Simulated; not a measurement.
Task: All-electron atom: Th in [Rn] 6d2 7s2. Method: Dirac Kohn-Sham, LDA (Slater exchange, Perdew-Wang correlation), spin-unpolarised, spherical densities, point nucleus; open shells fill j = l - 1/2 first; computed with a radial shooting solver on a logarithmic mesh with Libxc functionals. Some entries of the table are withheld. Estimate them.

| orbital | occ. | eigenvalue (eV) | <r^2> (bohr^2) |
|---|---|---|---|
| 1s1/2 | 2 | -109734.7 | 0.0002783 |
| 2s1/2 | 2 | -20326.81 | 0.004117 |
| 2p1/2 | 2 | -19587.69 | 0.002851 |
| 2p3/2 | 4 | -16156.37 | 0.004019 |
| 3s1/2 | 2 | -5092.607 | 0.02664 |
| 3p1/2 | 2 | -4757.011 | 0.02399 |
| 3p3/2 | 4 | -3971.202 | 0.03015 |
| 3d3/2 | 4 | -3435.073 | 0.02269 |
| 3d5/2 | 6 | -3273.794 | 0.02433 |
| 4s1/2 | 2 | -1278.940 | 0.1243 |
| 4p1/2 | 2 | (1) | 0.1244 |
| 4p3/2 | 4 | (2) | 0.1528 |
| 4d3/2 | 4 | -686.0163 | 0.1532 |
| 4d5/2 | 6 | -648.5225 | 0.1623 |
| 4f5/2 | 6 | -333.1334 | 0.1589 |
| 4f7/2 | 8 | -323.5734 | 0.1636 |
| 5s1/2 | 2 | -281.7109 | 0.5442 |
| 5p1/2 | 2 | -224.5373 | 0.5957 |
| 5p3/2 | 4 | -177.7660 | 0.7329 |
| 5d3/2 | 4 | -94.2740 | 0.9490 |
| 5d5/2 | 6 | -87.4072 | 1.009 |
| 6s1/2 | 2 | -45.6384 | 2.633 |
| 6p1/2 | 2 | -29.1300 | 3.318 |
| 6p3/2 | 4 | -21.2103 | 4.275 |
| 7s1/2 | 2 | -4.4843 | (3) |
| 6d3/2 | 2 | -3.3856 | 11.17 |
| 6d5/2 | 0 | -2.8713 | 12.55 |
| 7p1/2 | 0 | -1.7671 | 31.90 |
| 7p3/2 | 0 | -1.1546 | 42.98 |

Result: 
(1) 4p1/2 eigenvalue (eV): -1129.005
(2) 4p3/2 eigenvalue (eV): -926.2115
(3) 7s1/2 <r^2> (bohr^2): 18.65

Timing: the calculation behind this took 0.2 s of wall time on one thread of Arm Neoverse V2. The host was shared with other jobs.
